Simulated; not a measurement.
Nb V, 37 electrons, occupied as [Kr] 4d1. Method: scalar-relativistic Kohn-Sham, MS2 meta-GGA, spin-polarised, spherical densities, finite nucleus; open shells are filled with parallel spins first (spin-orbit coupling, left out, can overturn this in heavy ions); meta-GGA in the generalised Kohn-Sham scheme; Fermi nuclear charge, rms radius 4.324 fm; computed with a radial shooting solver on a logarithmic mesh with Libxc functionals.

Local quantities along the radius. ELF = 1/(1 + alpha^2) is the electron localisation function; alpha = (tau - tau_W)/tau_unif compares the Pauli kinetic energy density with that of the uniform gas (summed over spins). tau is taken from the large components.

```
   r/bohr * ELF (the largest magnitude, 1, reaches the edge; | marks zero)
 0.001227 |                                                      *
 0.001406 |                                                      *
 0.001598 |                                                      *
 0.001831 |                                                      *
 0.002097 |                                                      *
 0.002384 |                                                      *
 0.002731 |                                                      *
 0.003129 |                                                      *
 0.003556 |                                                      *
 0.004074 |                                                      *
 0.004668 |                                                      *
 0.005305 |                                                      *
 0.006078 |                                                      *
 0.006908 |                                                      *
 0.007914 |                                                      *
 0.009067 |                                                      *
  0.01031 |                                                      *
  0.01181 |                                                      *
  0.01353 |                                                      *
  0.01537 |                                                      *
  0.01761 |                                                     *
  0.02018 |                                                     *
  0.02293 |                                                    *
  0.02628 |                                                 *
   0.0301 |                                             *
  0.03421 |                                      *
   0.0392 |                             *
  0.04491 |                     *
  0.05104 |                *
  0.05848 |                *
    0.067 |                    *
  0.07614 |                          *
  0.08724 |                                  *
  0.09915 |                                       *
   0.1136 |                                          *
   0.1301 |                                         *
   0.1479 |                                    *
   0.1695 |                           *
   0.1942 |                 *
   0.2207 |              *
   0.2528 |                  *
   0.2896 |                            *
   0.3292 |                                    *
   0.3771 |                                         *
   0.4321 |                                          *
   0.4911 |                                       *
   0.5626 |                              *
   0.6446 |                 *
   0.7326 |          *
   0.8394 |             *
   0.9616 |                          *
    1.093 |                                        *
    1.252 |                                            *
    1.423 |                                            *
     1.63 |                                      *
    1.868 |                           *
    2.123 |              *
    2.432 |    *
    2.787 | *
    3.167 *
    3.629 *
    4.157 *
    4.725 *
    5.413 *
```

On this mesh the ELF has minima near r = 0.058, 0.22, 0.73 bohr, which separate the shells, and maxima near 0.11 (0.77), 0.43 (0.78), 1.3 (0.82).

Cost: the calculation behind this needed 0.19 s on one thread (processor not recorded).
